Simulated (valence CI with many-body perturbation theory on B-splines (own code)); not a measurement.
**Energy levels of U X**

Computed by relativistic CI+MBPT: five valence electrons over a frozen Dirac-Fock core [Xe] 4f14 5d10, radial functions for each j: 7 s, 7 p, 7 d, 7 f, 4 g, 2 h, with the one-electron correlation potential Σ1 (screened to all orders), the two-electron term Σ2, the three-electron term Σ3, Breit, model QED; selected single and double excitations, second order for the rest, scaled by the run's own slope (own B-spline code, finite nucleus).

No measured spectrum was set against this ion. As an estimate, levels hold to about 250 cm⁻¹ or 0.2 % of their energy and the worst to 1 %, as in measured heavy ions of charge 2 to 7; those with d or f electrons hold less well. Among the levels kept, up to 1800 cm⁻¹ of a level comes from second order outside the variational space, and about a tenth of that is noise between levels of different J, which matters for small intervals.

Levels 181 to 225 of 233, with energies above the lowest level, (6s^2 6p1/2^2 6p3/2) J=3/2. "Leading %" is the weight of the configuration and term that name the level; weights of strongly mixed levels are sums over their largest components and can fall short, so below about 35 % the name and the second component can differ from the true leading terms, or belong to a minority configuration. In the jj column 3d3/2^4 stands for four electrons in 3d with j = 3/2.

| No. | Configuration | Term | J | E (cm⁻¹) | Leading % | Leading jj | Second component |
| --- | --- | --- | --- | --- | --- | --- | --- |
| 181 | 5f3 6s2 | 4I° | 15/2 | 406620 | 88 | 5f5/2 5f7/2^2 6s^2 (48 %) | 9 % 5f3 6s2 2K° |
| 182 | 5f 6s 6p3 | 4D | 7/2 | 407430 | 17 | 5f7/2 6s 6p1/2 6p3/2^2 (20 %) | 12 % 5f 6s2 6p 6d 4D |
| 183 | 5f2 6s 6p2 | 6D | 3/2 | 407450 | 14 | 5f7/2 6s^2 6p1/2 6d3/2 (50 %) | 9 % 5f 6s2 6p 6d 4P |
| 184 | 5f2 6s 6p2 | 2G | 9/2 | 407660 | 17 | 5f7/2^2 6s 6p1/2^2 (62 %) | 12 % 5f2 6s 6p2 4G |
| 185 | 5f3 6s2 | 2H° | 9/2 | 407740 | 41 | 5f5/2^2 5f7/2 6s^2 (70 %) | 30 % 5f3 6s2 2G° |
| 186 | 5f3 6s2 | 4F° | 5/2 | 408320 | 88 | 5f5/2^2 5f7/2 6s^2 (66 %) | 5 % 5f3 6s2 2D° |
| 187 | 5f2 6s 6p2 | 4F | 3/2 | 408330 | 15 | 5f5/2 5f7/2 6s 6p1/2^2 (26 %) | 9 % 5f2 6s 6p2 4D |
| 188 | 5f3 6s2 | 4F° | 7/2 | 410290 | 70 | 5f5/2^2 5f7/2 6s^2 (75 %) | 24 % 5f3 6s2 2G° |
| 189 | 5f 6s 6p3 | 4D | 5/2 | 410830 | 13 | 5f5/2 6s 6p1/2 6p3/2^2 (31 %) | 7 % 5f 6s2 6p 6d 4F |
| 190 | 5f2 6s 6p2 | 4H | 13/2 | 410880 | 24 | 5f5/2 5f7/2 6s 6p1/2^2 (43 %) | 19 % 5f 6s 6p3 4H |
| 191 | 5f 6s 6p3 | 4G | 9/2 | 411110 | 20 | 5f5/2 6s 6p1/2 6p3/2^2 (42 %) | 10 % 5f 6s 6p3 4F |
| 192 | 5f3 6s2 | 4G° | 5/2 | 411140 | 89 | 5f5/2^2 5f7/2 6s^2 (44 %) | 5 % 5f3 6s2 2F° |
| 193 | 5f3 6s2 | 4S° | 3/2 | 411570 | 78 | 5f5/2^2 5f7/2 6s^2 (66 %) | 12 % 5f3 6s2 2P° |
| 194 | 5f 6s 6p3 | 4F | 7/2 | 412280 | 31 | 5f7/2 6s 6p1/2 6p3/2^2 (24 %) | 6 % 5f 6s2 6p 6d 4H |
| 195 | 5f 6s2 6p 6d | 4G | 5/2 | 412380 | 28 | 5f5/2 6s^2 6p1/2 6d3/2 (55 %) | 7 % 5f 6s 6p3 4P |
| 196 | 5f 6s2 6p 6d | 4H | 7/2 | 413090 | 24 | 5f5/2 6s^2 6p1/2 6d3/2 (75 %) | 19 % 5f 6s2 6p 6d 2G |
| 197 | 5f 6s2 6p 6d | 4F | 3/2 | 413140 | 15 | 5f5/2 6s^2 6p1/2 6d3/2 (47 %) | 14 % 5f 6s 6p3 4F |
| 198 | 5f 6s 6p3 | 4G | 11/2 | 413270 | 22 | 5f5/2 5f7/2 6s 6p1/2^2 (34 %) | 21 % 5f2 6s 6p2 4K |
| 199 | 5f3 6s2 | 4G° | 7/2 | 413450 | 72 | 5f5/2^2 5f7/2 6s^2 (82 %) | 13 % 5f3 6s2 4F° |
| 200 | 5f3 6s2 | 4F° | 9/2 | 414060 | 65 | 5f5/2 5f7/2^2 6s^2 (84 %) | 25 % 5f3 6s2 2H° |
| 201 | 5f 6s 6p3 | 4P | 1/2 | 414650 | 32 | 5f5/2 6s 6p1/2 6p3/2^2 (42 %) | 14 % 5f 6s2 6p 6d 4P |
| 202 | 5f 6s 6p3 | 4D | 3/2 | 414680 | 24 | 5f5/2 6s 6p1/2 6p3/2^2 (40 %) | 12 % 5f2 6s 6p2 4F |
| 203 | 5f3 6s2 | 2K° | 13/2 | 415520 | 91 | 5f5/2^2 5f7/2 6s^2 (61 %) |  |
| 204 | 5f2 6s 6p2 | 2H | 11/2 | 415600 | 13 | 5f7/2^2 6s 6p1/2^2 (46 %) | 13 % 5f 6s 6p3 2H |
| 205 | 5f3 6s2 | 2H° | 11/2 | 415610 | 72 | 5f5/2 5f7/2^2 6s^2 (72 %) | 21 % 5f3 6s2 4G° |
| 206 | 5f 6s 6p3 | 4H | 13/2 | 416210 | 37 | 5f7/2 6s^2 6p1/2 6d5/2 (40 %) | 17 % 5f 6s2 6p 6d 4H |
| 207 | 5f2 6s 6p2 | 4F | 5/2 | 416680 | 7 | 5f7/2^2 6s 6p1/2^2 (34 %) | 6 % 5f 6s 6p3 2D |
| 208 | 5f 6s 6p3 | 4P | 3/2 | 416910 | 13 | 5f7/2 6s 6p1/2 6p3/2^2 (41 %) | 11 % 5f 6s 6p3 4F |
| 209 | 5f 6s 6p3 | 4D | 5/2 | 417070 | 9 | 5f7/2^2 6s 6p1/2^2 (37 %) | 8 % 5f2 6s 6p2 4D |
| 210 | 5f 6s2 6p 6d | 2H | 9/2 | 417110 | 16 | 5f7/2 6s^2 6p1/2 6d5/2 (34 %) | 12 % 5f 6s 6p3 4F |
| 211 | 5f2 6s 6p2 | 2F | 7/2 | 417250 | 16 | 5f7/2^2 6s 6p1/2^2 (52 %) | 12 % 5f2 6s 6p2 4F |
| 212 | 5f3 6s2 | 2G° | 7/2 | 417980 | 61 | 5f5/2 5f7/2^2 6s^2 (79 %) | 20 % 5f3 6s2 4G° |
| 213 | 5f3 6s2 | 4G° | 9/2 | 418130 | 84 | 5f5/2 5f7/2^2 6s^2 (76 %) | 12 % 5f3 6s2 2H° |
| 214 | 5f3 6s2 | 2K° | 15/2 | 419230 | 57 | 5f5/2^2 5f7/2 6s^2 (68 %) | 33 % 5f3 6s2 2L° |
| 215 | 5f 6s2 6p 6d | 4G | 7/2 | 419840 | 25 | 5f5/2 6s^2 6p1/2 6d5/2 (43 %) | 11 % 5f 6s 6p3 4G |
| 216 | 5f3 6s2 | 2D° | 3/2 | 420180 | 41 | 5f5/2 5f7/2^2 6s^2 (44 %) | 20 % 5f3 6s2 4D° |
| 217 | 5f2 6s 6p2 | 2P | 1/2 | 421250 | 25 | 5f5/2 5f7/2 6s 6p1/2^2 (36 %) | 19 % 5f2 6s 6p2 4D |
| 218 | 5f 6s2 6p 6d | 2F | 5/2 | 421380 | 15 | 5f5/2 6s^2 6p1/2 6d5/2 (44 %) | 10 % 5f 6s2 6p 6d 4F |
| 219 | 5f3 6s2 | 4G° | 11/2 | 421820 | 56 | 5f5/2 5f7/2^2 6s^2 (35 %) | 38 % 5f3 6s2 2H° |
| 220 | 5f 6s2 6p 6d | 4F | 7/2 | 421890 | 15 | 5f7/2 6s^2 6p1/2 6d3/2 (50 %) | 15 % 5f 6s2 6p 6d 2F |
| 221 | 5f 6s2 6p 6d | 4H | 9/2 | 422050 | 19 | 5f7/2 6s^2 6p1/2 6d3/2 (62 %) | 13 % 5f 6s2 6p 6d 4G |
| 222 | 5f 6s 6p3 | 4G | 11/2 | 422400 | 18 | 5f7/2 6s 6p1/2 6p3/2^2 (35 %) | 17 % 5f 6s 6p3 2H |
| 223 | 5f3 6s2 | 4D° | 1/2 | 422630 | 67 | 5f5/2^2 5f7/2 6s^2 (94 %) | 27 % 5f3 6s2 2P° |
| 224 | 5f 6s 6p3 | 4F | 3/2 | 423140 | 18 | 5f5/2 6s^2 6p1/2 6d5/2 (28 %) | 16 % 5f 6s2 6p 6d 2D |
| 225 | 5f3 6s2 | 4D° | 5/2 | 423620 | 55 | 5f5/2^2 5f7/2 6s^2 (65 %) | 32 % 5f3 6s2 2D° |

Where two levels of one J and parity lie close, their mixing, g and order are uncertain.

The run behind this needed 28 min of wall time on one thread of Intel Xeon at 2.3 GHz. The host was shared with other jobs, which can slow a run.
